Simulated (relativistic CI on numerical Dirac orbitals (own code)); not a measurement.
## Level scheme of Th34+

Method of calculation: Dirac-Coulomb-Breit CI, KLI orbitals optimised for each configuration, model QED, unscaled Slater integrals (own radial code, finite nucleus).

CI space (outside the closed core [Ar] 3d10): 4s²4p⁶4d¹⁰4f¹⁰, 4s²4p⁶4d¹⁰4f⁹5s, 4s²4p⁶4d⁹4f¹¹, 4s²4p⁶4d¹⁰4f⁸5s², 4s²4p⁶4d⁸4f¹², 4s²4p⁶4d¹⁰4f⁹5p, 4s²4p⁶4d¹⁰4f⁸5s5p, 4s²4p⁵4d¹⁰4f¹¹, 4s²4p⁶4d⁹4f¹⁰5s, 4s4p⁶4d¹⁰4f¹¹, 4s²4p⁴4d¹⁰4f¹², 4s²4p⁶4d¹⁰4f⁹6s, 4p⁶4d¹⁰4f¹², 4s4p⁶4d⁹4f¹², 4s4p⁵4d¹⁰4f¹². Levels of other configurations are missing.

The lowest level is 4s²4p⁶4d¹⁰4f¹⁰ ⁵I8, with 65 % of that term; Hund's rules for 4s²4p⁶4d¹⁰4f¹⁰ give ⁵I with J = 8, in agreement.

| No. | Configuration | Term | J | E (cm⁻¹) | % | Next component (%) | jj configuration (%) |
| --- | --- | --- | --- | --- | --- | --- | --- |
| 1 | 4s²4p⁶4d¹⁰4f¹⁰ | ⁵I | 8 | 0.0 | 65 | 30 ³K | 4f7/2^4 (90) |
| 2 | 4s²4p⁶4d¹⁰4f¹⁰ | ³G | 5 | 44139.5 | 47 | 23 ⁵F | 4f7/2^4 (93) |
| 3 | 4s²4p⁶4d¹⁰4f¹⁰ | ³D | 2 | 51797.6 | 30 | 24 ³P | 4f7/2^4 (97) |
| 4 | 4s²4p⁶4d¹⁰4f¹⁰ | ³H | 6 | 65612.5 | 46 | 21 ⁵G | 4f7/2^4 (74) |
| 5 | 4s²4p⁶4d¹⁰4f¹⁰ | ⁵I | 7 | 73487.4 | 83 | 15 ³K | 4f5/2^5 4f7/2^5 (93) |
| 6 | 4s²4p⁶4d¹⁰4f¹⁰ | ³F | 4 | 79405.6 | 46 | 27 ⁵F | 4f7/2^4 (83) |
| 7 | 4s²4p⁶4d¹⁰4f¹⁰ | ³F | 4 | 86851.8 | 33 | 24 ¹G | 4f7/2^4 (82) |
| 8 | 4s²4p⁶4d¹⁰4f¹⁰ | ⁵I | 8 | 104492.5 | 29 | 26 ³K | 4f5/2^5 4f7/2^5 (83) |
| 9 | 4s²4p⁶4d¹⁰4f¹⁰ | ⁵S | 2 | 110264.9 | 26 | 22 ¹D | 4f7/2^4 (54) |
| 10 | 4s²4p⁶4d¹⁰4f¹⁰ | ⁵F | 5 | 112101.6 | 33 | 30 ⁵I | 4f5/2^5 4f7/2^5 (88) |
| 11 | 4s²4p⁶4d¹⁰4f¹⁰ | ³G | 4 | 118033.4 | 35 | 24 ⁵F | 4f5/2^5 4f7/2^5 (93) |
| 12 | 4s²4p⁶4d¹⁰4f¹⁰ | ⁵G | 6 | 119545.7 | 53 | 32 ⁵I | 4f5/2^5 4f7/2^5 (75) |
| 13 | 4s²4p⁶4d¹⁰4f¹⁰ | ⁵F | 3 | 125299.6 | 52 | 26 ³D | 4f5/2^5 4f7/2^5 (95) |
| 14 | 4s²4p⁶4d¹⁰4f¹⁰ | ³D | 1 | 126592.9 | 51 | 32 ⁵F | 4f5/2^5 4f7/2^5 (98) |
| 15 | 4s²4p⁶4d¹⁰4f¹⁰ | ³F | 2 | 132296.7 | 41 | 23 ⁵S | 4f5/2^5 4f7/2^5 (80) |
| 16 | 4s²4p⁶4d¹⁰4f¹⁰ | ³L | 9 | 133455.6 | 82 | 18 ³M | 4f5/2^5 4f7/2^5 (99) |
| 17 | 4s²4p⁶4d¹⁰4f¹⁰ | ⁵G | 5 | 136331.5 | 45 | 27 ⁵F | 4f5/2^5 4f7/2^5 (84) |
| 18 | 4s²4p⁶4d¹⁰4f¹⁰ | ³I | 7 | 143334.0 | 38 | 36 ³K | 4f5/2^5 4f7/2^5 (87) |
| 19 | 4s²4p⁶4d¹⁰4f¹⁰ | ⁵D | 4 | 149419.3 | 30 | 20 ⁵I | 4f5/2^5 4f7/2^5 (74) |
| 20 | 4s²4p⁶4d¹⁰4f¹⁰ | ³F | 3 | 150324.8 | 40 | 32 ⁵G | 4f5/2^5 4f7/2^5 (94) |
| 21 | 4s²4p⁶4d¹⁰4f¹⁰ | ³M | 10 | 155005.2 | 89 | 11 ¹N | 4f5/2^5 4f7/2^5 (95) |
| 22 | 4s²4p⁶4d¹⁰4f¹⁰ | ³K | 6 | 162453.3 | 32 | 28 ³H | 4f5/2^5 4f7/2^5 (78) |
| 23 | 4s²4p⁶4d¹⁰4f¹⁰ | ³P | 0 | 168807.6 | 62 | 25 ⁵D | 4f7/2^4 (57) |
| 24 | 4s²4p⁶4d¹⁰4f¹⁰ | ¹H | 5 | 169156.7 | 26 | 26 ³I | 4f5/2^5 4f7/2^5 (81) |
| 25 | 4s²4p⁶4d¹⁰4f¹⁰ | ⁵D | 3 | 171267.3 | 37 | 35 ³F | 4f5/2^5 4f7/2^5 (88) |
| 26 | 4s²4p⁶4d¹⁰4f¹⁰ | ³H | 6 | 174525.8 | 38 | 37 ⁵I | 4f5/2^4 4f7/2^6 (70) |
| 27 | 4s²4p⁶4d¹⁰4f¹⁰ | ¹G | 4 | 180739.7 | 35 | 33 ³H | 4f5/2^5 4f7/2^5 (89) |
| 28 | 4s²4p⁶4d¹⁰4f¹⁰ | ³P | 2 | 181573.2 | 28 | 22 ⁵F | 4f5/2^5 4f7/2^5 (64) |
| 29 | 4s²4p⁶4d¹⁰4f¹⁰ | ³I | 6 | 183118.9 | 35 | 22 ¹I | 4f5/2^5 4f7/2^5 (72) |
| 30 | 4s²4p⁶4d¹⁰4f¹⁰ | ¹L | 8 | 183155.9 | 42 | 29 ³L | 4f5/2^5 4f7/2^5 (76) |

Energies count from the lowest computed level. Filled j subshells are mostly left out of the jj labels.

The mean weight of the leading LS term, summed over parents, in these 30 levels is 44 %, and that of the leading jj configuration (from the same eigenvectors) 83 %, so jj coupling describes them better and the LS labels are nominal.

At this charge energies of transitions that change n are usually good to better than 1 %, and those within a shell (Δn = 0) to a few per cent. Terms inside the open d or f shell come out 10 to 20 % too wide with unscaled integrals.

LS names give the leading component of a level, which can be under half, so a name can repeat, a term be missing and a line seem to break the LS rules.

The run behind this needed 19 s (wall time) on one thread (processor not recorded).
